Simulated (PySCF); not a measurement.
n-butyl acetate (C6H12O2), singlet, geometry from GFN2-xTB; HF/STO-3G in PySCF.

Starting point, a job that works:

Input for PySCF:
```python
from pyscf import gto, scf

mol = gto.M(
    atom='''
C    -3.894407    0.594547   -0.339144
C    -2.680020   -0.315889   -0.204911
C    -1.384824    0.487346   -0.119514
C    -0.172190   -0.420922    0.015243
O     1.000337    0.391772    0.082755
C     2.168030   -0.251842    0.177666
C     3.315619    0.722488    0.237277
O     2.267997   -1.449484    0.208942
H    -3.818306    1.202287   -1.237828
H    -4.806963    0.006703   -0.398434
H    -3.969437    1.259622    0.518059
H    -2.783162   -0.931305    0.691237
H    -2.631969   -0.988236   -1.064036
H    -1.419767    1.158346    0.740578
H    -1.267984    1.099898   -1.015259
H    -0.232980   -1.033039    0.922494
H    -0.085877   -1.098704   -0.841851
H     3.187030    1.380720    1.092684
H     3.318282    1.332110   -0.662713
H     4.251204    0.178931    0.321783
''',
    basis='sto-3g',
    charge=0,
    spin=0,
    verbose=5,
)

mf = scf.RHF(mol)
mf.kernel()
```

It converges to -379.12932 Eh.

Edit:
```diff
     spin=0,
+    max_memory=4,
 )
```

Q: What happens when this is run?

A: max_memory was typed in GB, but PySCF reads MB. The program accepts it and gives the same energy as the correct input, -379.12932 Eh, so here the slip costs only time: roughly 5 s instead of under 1 s.

Edit:
```diff
     atom='''
-C    -3.894407    0.594547   -0.339144
-C    -2.680020   -0.315889   -0.204911
-C    -1.384824    0.487346   -0.119514
-C    -0.172190   -0.420922    0.015243
-O     1.000337    0.391772    0.082755
-C     2.168030   -0.251842    0.177666
-C     3.315619    0.722488    0.237277
-O     2.267997   -1.449484    0.208942
-H    -3.818306    1.202287   -1.237828
-H    -4.806963    0.006703   -0.398434
-H    -3.969437    1.259622    0.518059
-H    -2.783162   -0.931305    0.691237
-H    -2.631969   -0.988236   -1.064036
-H    -1.419767    1.158346    0.740578
-H    -1.267984    1.099898   -1.015259
-H    -0.232980   -1.033039    0.922494
-H    -0.085877   -1.098704   -0.841851
-H     3.187030    1.380720    1.092684
-H     3.318282    1.332110   -0.662713
-H     4.251204    0.178931    0.321783
+C    -7.35936221    1.12353009   -0.64088986
+C    -5.06450320   -0.59694422   -0.38722514
+C    -2.61693779    0.92095024   -0.22584850
+C    -0.32539151   -0.79542730    0.02880576
+O     1.89036383    0.74034144    0.15638508
+C     4.09698274   -0.47591226    0.33573972
+C     6.26561169    1.36530443    0.44838947
+O     4.28589307   -2.73912759    0.39484285
+H    -7.21555175    2.27199321   -2.33915544
+H    -9.08384400    0.01266770   -0.75293142
+H    -7.50114810    2.38034071    0.97898953
+H    -5.25941398   -1.75991069    1.30624858
+H    -4.97370067   -1.86749550   -2.01073682
+H    -2.68297058    2.18895711    1.39949024
+H    -2.39614300    2.07850602   -1.91856151
+H    -0.44026917   -1.95216096    1.74326084
+H    -0.16228380   -2.07625058   -1.59086730
+H     6.02261434    2.60918284    2.06487411
+H     6.27064507    2.51732294   -1.25234535
+H     8.03361179    0.33813083    0.60808201
 ''',
```

Q: What happens when this is run?

A: Coordinates in bohr were typed where the program reads ångström. The run doesn't converge: `SCF not converged.`.

Edit:
```diff
 mf = scf.RHF(mol)
-mf.kernel()
+mf.kernel
+print('E =', mf.e_tot)
```

Q: What does the program do after this edit?

A: mf.kernel was named but not called. No SCF is run; the script ends without an error and prints an energy of 0.
